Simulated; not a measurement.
Th3+, configuration [Rn] 5f1 (the NIST ground configuration).

Method: scalar-relativistic Kohn-Sham, PBE, spin-unpolarised, spherical densities, finite nucleus; Fermi nuclear charge, rms radius 5.7848 fm; computed with a radial shooting solver on a logarithmic mesh with Libxc functionals.

Energy parts (eV):
| part | energy |
|---|---|
| total | -719255.48 |
| kinetic | 837441.23 |
| electron-nucleus | -1811450.83 |
| Hartree | 267077.97 |
| exchange-correlation | -12323.85 |

Orbitals (lengths in bohr, moments of r in powers of bohr; <r^-3> diverges for s and p1/2):
orbital  occ.  eigenvalue (eV)  <r^-3>
1s          2        -109928.3       -
2s          2        -20401.80       -
2p          6        -17088.90   43280
3s          2        -5126.874       -
3p          6        -4201.266   10410
3d         10        -3367.954    1179
4s          2        -1302.222       -
4p          6        -999.4010    2701
4d         10        -684.3843   277.6
4f         14        -347.0895   61.15
5s          2        -300.5455       -
5p          6        -208.3472   616.6
5d         10        -108.9150   50.58
5f          1         -22.7001   4.283
6s          2         -65.0784       -
6p          6         -42.8631   102.0

The highest occupied level is 5f at -22.700 eV. The electron density at the nucleus is 5.728e+06 e/bohr^3 (large components only).

The calculation behind this took 0.17 s of wall time on one thread (processor not recorded).
